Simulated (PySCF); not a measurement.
PySCF input (TPSSh/def2-TZVPD):

```python
from pyscf import gto, scf, dft

mol = gto.M(
    atom='''
    F     0.49065338    0.33242826   -1.27118149
    H     0.09685260    0.12889191   -0.43710122
    O    -0.50155706   -0.26962010    1.09288252
    H    -0.39575297   -1.19933885    1.32351234
    H    -0.10452356    0.23555345    1.81116217
    ''',
    basis='def2-tzvpd',
    charge=0,
    spin=0,
    verbose=4,
)

mf = dft.RKS(mol, xc='tpssh').density_fit(auxbasis='def2-universal-jkfit')
mf.grids.level = 3
mf.conv_tol = 1e-9
mf.max_cycle = 100
mf.max_memory = 1500
mf.kernel()
if not mf.converged:
    mf = mf.newton()
    mf.kernel(mf.make_rdm1())
mf.analyze()
```

End of the output:

```
Extra cycle  E= -176.958429030132  delta_E= 2.84e-13  |g|= 2.85e-06  |ddm|= 2.25e-06
converged SCF energy = -176.958429030132
**** SCF Summaries ****
Total Energy =                        -176.958429030132493
Nuclear Repulsion Energy =              34.643218239531691
One-electron Energy =                 -314.082938264724987
Two-electron Energy =                  102.481290995060803
Two-electron Coulomb Energy =          122.645842985379147
DFT Exchange-Correlation Energy =      -20.164551990318341
HOMO-LUMO gap [eV] =                     8.442215722858279
**** MO energy ****
MO #1   energy= -24.5457115295176  occ= 2
MO #2   energy= -19.1083856086049  occ= 2
MO #3   energy= -1.12460860596655  occ= 2
MO #4   energy= -1.04198576149274  occ= 2
MO #5   energy= -0.563635312532085 occ= 2
MO #6   energy= -0.496052009473949 occ= 2
MO #7   energy= -0.414098815924248 occ= 2
MO #8   energy= -0.349540642085835 occ= 2
MO #9   energy= -0.344511909494062 occ= 2
MO #10  energy= -0.339422117598605 occ= 2
MO #11  energy= -0.0291764095463449 occ= 0
MO #12  energy= 0.0334571522019654 occ= 0
MO #13  energy= 0.0506535210153083 occ= 0
MO #14  energy= 0.0609056583394206 occ= 0
MO #15  energy= 0.103853222028491  occ= 0
MO #16  energy= 0.110634883083907  occ= 0
MO #17  energy= 0.127405840192149  occ= 0
MO #18  energy= 0.144105883231232  occ= 0
MO #19  energy= 0.147574413760899  occ= 0
MO #20  energy= 0.190749369848529  occ= 0
MO #21  energy= 0.192002077851541  occ= 0
MO #22  energy= 0.194436433605239  occ= 0
MO #23  energy= 0.233736369112499  occ= 0
MO #24  energy= 0.245984341105272  occ= 0
MO #25  energy= 0.271706427885885  occ= 0
MO #26  energy= 0.287181807665433  occ= 0
MO #27  energy= 0.316222971856259  occ= 0
MO #28  energy= 0.324571080090013  occ= 0
MO #29  energy= 0.336440016609634  occ= 0
MO #30  energy= 0.41315049904735   occ= 0
MO #31  energy= 0.426362800865446  occ= 0
MO #32  energy= 0.449537535416589  occ= 0
MO #33  energy= 0.474363706824832  occ= 0
MO #34  energy= 0.49557166383038   occ= 0
MO #35  energy= 0.510839791694177  occ= 0
MO #36  energy= 0.520706006463804  occ= 0
MO #37  energy= 0.52791108814497   occ= 0
MO #38  energy= 0.579390028239215  occ= 0
MO #39  energy= 0.629088158941608  occ= 0
MO #40  energy= 0.640472950436759  occ= 0
MO #41  energy= 0.651189554633611  occ= 0
MO #42  energy= 0.693504967949144  occ= 0
MO #43  energy= 0.71845577660252   occ= 0
MO #44  energy= 0.839970493763388  occ= 0
MO #45  energy= 0.842075565738793  occ= 0
MO #46  energy= 0.873932097422462  occ= 0
MO #47  energy= 0.931706773883363  occ= 0
MO #48  energy= 0.949726161710757  occ= 0
MO #49  energy= 1.05454326683021   occ= 0
MO #50  energy= 1.06933719707166   occ= 0
MO #51  energy= 1.22833539973379   occ= 0
MO #52  energy= 1.53134476671467   occ= 0
MO #53  energy= 1.54745664743305   occ= 0
MO #54  energy= 1.57641956487674   occ= 0
MO #55  energy= 1.67509122310112   occ= 0
MO #56  energy= 1.73281905911251   occ= 0
MO #57  energy= 1.76143263464468   occ= 0
MO #58  energy= 1.85234070834891   occ= 0
MO #59  energy= 1.87371016684465   occ= 0
MO #60  energy= 2.04662203035721   occ= 0
MO #61  energy= 2.10679412832793   occ= 0
MO #62  energy= 2.23294562239019   occ= 0
MO #63  energy= 2.25903468542039   occ= 0
MO #64  energy= 2.27703448331245   occ= 0
MO #65  energy= 2.38601200407886   occ= 0
MO #66  energy= 2.48745989916455   occ= 0
MO #67  energy= 2.53409781461255   occ= 0
MO #68  energy= 2.55452282682328   occ= 0
MO #69  energy= 2.60424158466612   occ= 0
MO #70  energy= 2.73973349099091   occ= 0
MO #71  energy= 2.76534277270798   occ= 0
MO #72  energy= 2.77264027701668   occ= 0
MO #73  energy= 2.92551708419917   occ= 0
MO #74  energy= 3.13559182767521   occ= 0
MO #75  energy= 3.35006942443514   occ= 0
MO #76  energy= 3.45791585205873   occ= 0
MO #77  energy= 3.46691972055784   occ= 0
MO #78  energy= 3.7874785583962    occ= 0
MO #79  energy= 3.94096936345595   occ= 0
MO #80  energy= 3.98976814241687   occ= 0
MO #81  energy= 4.73063944940513   occ= 0
MO #82  energy= 5.16259182213221   occ= 0
MO #83  energy= 5.34254353312604   occ= 0
MO #84  energy= 5.40389861868354   occ= 0
MO #85  energy= 5.4548164470124    occ= 0
MO #86  energy= 5.49210026604793   occ= 0
MO #87  energy= 6.03071603772458   occ= 0
MO #88  energy= 6.28847848493257   occ= 0
MO #89  energy= 6.47182289897189   occ= 0
MO #90  energy= 6.47687862559732   occ= 0
MO #91  energy= 6.59285726065803   occ= 0
MO #92  energy= 6.93548200220386   occ= 0
MO #93  energy= 6.93568565448662   occ= 0
MO #94  energy= 6.9687157831301    occ= 0
MO #95  energy= 6.96872410220499   occ= 0
MO #96  energy= 7.01445654135243   occ= 0
MO #97  energy= 7.04962672747726   occ= 0
MO #98  energy= 7.17635828075589   occ= 0
MO #99  energy= 7.17906959058047   occ= 0
MO #100 energy= 7.6858035566602    occ= 0
MO #101 energy= 8.48207612318191   occ= 0
MO #102 energy= 8.48474078824066   occ= 0
MO #103 energy= 8.60529677275637   occ= 0
MO #104 energy= 8.61049775656234   occ= 0
MO #105 energy= 9.27273973396949   occ= 0
MO #106 energy= 43.8040876916825   occ= 0
MO #107 energy= 57.2178675706683   occ= 0
 ** Mulliken pop on meta-lowdin orthogonal AOs  **
 ** Mulliken pop  **
pop of  0 F 1s            1.99998
pop of  0 F 2s            1.84701
pop of  0 F 3s            0.00341
pop of  0 F 4s            0.00088
pop of  0 F 5s            0.00024
pop of  0 F 6s            0.00008
pop of  0 F 2px           1.92943
pop of  0 F 2py           1.97526
pop of  0 F 2pz           1.71351
pop of  0 F 3px           0.00217
pop of  0 F 3py           0.00240
pop of  0 F 3pz           0.00142
pop of  0 F 4px           0.00020
pop of  0 F 4py           0.00021
pop of  0 F 4pz           0.00084
pop of  0 F 5px           0.00028
pop of  0 F 5py           0.00037
pop of  0 F 5pz           0.00029
pop of  0 F 3dxy          0.00037
pop of  0 F 3dyz          0.00148
pop of  0 F 3dz^2         0.00293
pop of  0 F 3dxz          0.00255
pop of  0 F 3dx2-y2       0.00032
pop of  0 F 4dxy          0.00009
pop of  0 F 4dyz          0.00040
pop of  0 F 4dz^2         0.00061
pop of  0 F 4dxz          0.00047
pop of  0 F 4dx2-y2       0.00008
pop of  0 F 5dxy          0.00004
pop of  0 F 5dyz          0.00019
pop of  0 F 5dz^2         0.00027
pop of  0 F 5dxz          0.00010
pop of  0 F 5dx2-y2       0.00003
pop of  0 F 4f-3          0.00000
pop of  0 F 4f-2          0.00005
pop of  0 F 4f-1          0.00007
pop of  0 F 4f+0          0.00009
pop of  0 F 4f+1          0.00020
pop of  0 F 4f+2          0.00003
pop of  0 F 4f+3          0.00000
pop of  1 H 1s            0.56812
pop of  1 H 2s            0.00880
pop of  1 H 3s            0.00652
pop of  1 H 2px           0.00248
pop of  1 H 2py           0.00309
pop of  1 H 2pz           0.00175
pop of  1 H 3px           0.00011
pop of  1 H 3py           0.00075
pop of  1 H 3pz           0.00089
pop of  2 O 1s            1.99997
pop of  2 O 2s            1.63586
pop of  2 O 3s            0.00303
pop of  2 O 4s            0.00111
pop of  2 O 5s            0.00057
pop of  2 O 6s            0.00023
pop of  2 O 2px           1.90054
pop of  2 O 2py           1.39662
pop of  2 O 2pz           1.66564
pop of  2 O 3px           0.00384
pop of  2 O 3py           0.00572
pop of  2 O 3pz           0.00320
pop of  2 O 4px           0.00044
pop of  2 O 4py           0.00046
pop of  2 O 4pz           0.00124
pop of  2 O 5px           0.00052
pop of  2 O 5py           0.00010
pop of  2 O 5pz           0.00039
pop of  2 O 3dxy          0.00137
pop of  2 O 3dyz          0.00244
pop of  2 O 3dz^2         0.00233
pop of  2 O 3dxz          0.00350
pop of  2 O 3dx2-y2       0.00276
pop of  2 O 4dxy          0.00018
pop of  2 O 4dyz          0.00025
pop of  2 O 4dz^2         0.00048
pop of  2 O 4dxz          0.00049
pop of  2 O 4dx2-y2       0.00021
pop of  2 O 5dxy          0.00008
pop of  2 O 5dyz          0.00052
pop of  2 O 5dz^2         0.00046
pop of  2 O 5dxz          0.00024
pop of  2 O 5dx2-y2       0.00030
pop of  2 O 4f-3          0.00033
pop of  2 O 4f-2          0.00016
pop of  2 O 4f-1          0.00026
pop of  2 O 4f+0          0.00006
pop of  2 O 4f+1          0.00014
pop of  2 O 4f+2          0.00017
pop of  2 O 4f+3          0.00015
pop of  3 H 1s            0.61996
pop of  3 H 2s            0.00759
pop of  3 H 3s            0.00622
pop of  3 H 2px           0.00283
pop of  3 H 2py           0.00143
pop of  3 H 2pz           0.00145
pop of  3 H 3px           0.00025
pop of  3 H 3py           0.00070
pop of  3 H 3pz           0.00097
pop of  4 H 1s            0.61996
pop of  4 H 2s            0.00759
pop of  4 H 3s            0.00622
pop of  4 H 2px           0.00278
pop of  4 H 2py           0.00131
pop of  4 H 2pz           0.00162
pop of  4 H 3px           0.00012
pop of  4 H 3py           0.00133
pop of  4 H 3pz           0.00047
 ** Mulliken atomic charges  **
charge of    0F =     -0.48834
charge of    1H =      0.40749
charge of    2O =     -0.63636
charge of    3H =      0.35860
charge of    4H =      0.35860
Dipole moment(X, Y, Z, Debye): -0.27186, -1.30341,  3.99761
```
